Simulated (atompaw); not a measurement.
## Mn: variants of one PAW (atompaw) potential

Base potential:

atompaw 4.2.0.5 input, output lines left out:

```
Mn 25
GGA-PBE scalarrelativistic loggrid 1500 logderivrange -9 5 351
4 4 3 0 0 0
4 0 0
4 1 0
3 2 4
0 0 0
c
c
c
v
c
v
v
v
2
1.90 1.70 1.35 1.40
y
-1.05
n
n
y
0.6
n
custom rrkj gramschmidtortho besselshape
3 0 troulliermartins
1.90
1.90
1.45
1.90
1.90
1.90
```

All-electron outer shells of the reference configuration (PBE, scalar-relativistic, ld1.x):

```csv
shell,level (eV),outermost node (bohr),outermost maximum (bohr)
3s,-121.83,0.34,0.74
3p,-90.29,0.31,0.75
3d,-41.20,–,0.75
4s,-30.17,1.02,2.10
4p,-23.42,1.10,2.38
```

Cutoffs, loose and tight: the cutoffs (Ry, on a coarse ladder) from which the occupation-weighted sum of valence levels, in a spherical-Bessel basis at the reference potential, stays within 10 and 1 mRy of its value at 400 Ry. They see the waves, projectors and local potential, not the compensation charge or the core. A dash means not determined.

A true bound ghost makes a file unfit for plane-wave use even where its test errors are small: the radial tests pick states by their node count and pass the ghost by.

```tsv
change	outcome	cutoff, loose	cutoff, tight	bound ghosts
base	generated	40 Ry	70 Ry	s
wave 3d channel at 0.6 Ry: rc 1.90 bohr becomes 3d channel at 2.05 Ry: rc 1.90 bohr	generated	40 Ry	70 Ry	s
core correction smooth core density matched at 1.10 bohr	generated	40 Ry	70 Ry	s
reference 3p6 3d5 4s0.5 4p0	failed: atompaw: The overlap operator has at least one negative eigenvalue!	–	–	–
wave 3d channel at 0.6 Ry: rc 1.90 bohr becomes 3d channel at 0.6 Ry: rc 1.50 bohr	failed: atompaw: The overlap operator has at least one negative eigenvalue!	–	–	–
```

Question: What comes out with this change to the base: core [Ne], valence charge 15; reference 3s2 3p6 3d4 4s0 4p0; waves now 3s (bound): rc 1.10 bohr; 4s (bound): rc 2.05 bohr; 3p (bound): rc 1.20 bohr; 4p (bound): rc 2.05 bohr; 3d (bound): rc 2.05 bohr; 3d channel at -1.4 Ry: rc 2.05 bohr; local potential troulliermartins scheme with l = 3 at 0 Ry, radius 1.45 bohr; core correction smooth core density matched at 1.20 bohr; augmentation besselshape compensation charge, radius 1.90 bohr; PAW radius 2.05 bohr; waves and projectors: custom rrkj gramschmidtortho?

Answer: outcome: generated; cutoff, loose: 55 Ry; cutoff, tight: 100 Ry; bound ghosts: none.

Question: What comes out with this change to the base: all radii scaled by about 0.94 (s 1.78, p 1.36, d 1.78 bohr); local potential troulliermartins scheme with l = 3 at 0 Ry, radius 1.26 bohr; augmentation besselshape compensation charge, radius 1.60 bohr; PAW radius 1.78 bohr; waves and projectors: custom rrkj gramschmidtortho; core correction smooth core density matched at 1.32 bohr?

Answer: outcome: generated; cutoff, loose: 45 Ry; cutoff, tight: 80 Ry; bound ghosts: s.

Run times: 7 timed runs behind this (2 unconverged or failed) lasted 1.2 to 3.1 s of wall time each (median 2.1 s), on one thread (processor not recorded).
